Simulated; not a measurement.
Q: These are the eigenvalues of the occupied orbitals of an atom or ion with whole-number occupations (eV). Calculated with a radial shooting solver on a logarithmic mesh with Libxc functionals: Dirac Kohn-Sham, BLYP, spin-unpolarised, spherical densities, finite nucleus; Fermi nuclear charge, rms radius of each element as measured or else 0.836 A^(1/3) + 0.57 fm.

orbital  eigenvalue
1s1/2     -122462.3
2s1/2     -25937.32
2p1/2     -25190.87
2p3/2     -21135.57
3s1/2     -9126.840
3p1/2     -8793.919
3p3/2     -7817.891
3d3/2     -7303.528
3d5/2     -7103.121
4s1/2     -4477.612
4p1/2     -4330.155

Which element is it, and in what charge state? The configuration may be excited. Open shells, if any, fill j = l - 1/2 first.

A: Z = 93, neptunium, charge +61: Np61+ in [Ar] 3d10 4s2 4p2. The list shows which subshells hold electrons but not how many an open one holds; the 1s level, -4500.4 hartree, gives Z - s = 94.9 by -(Z - s)^2/2, which with screening and relativity narrows Z to a few neighbours, and the depths of the outer levels then fix element, charge and occupations together.

The run behind this took 0.09 s of wall time on one thread (processor not recorded).
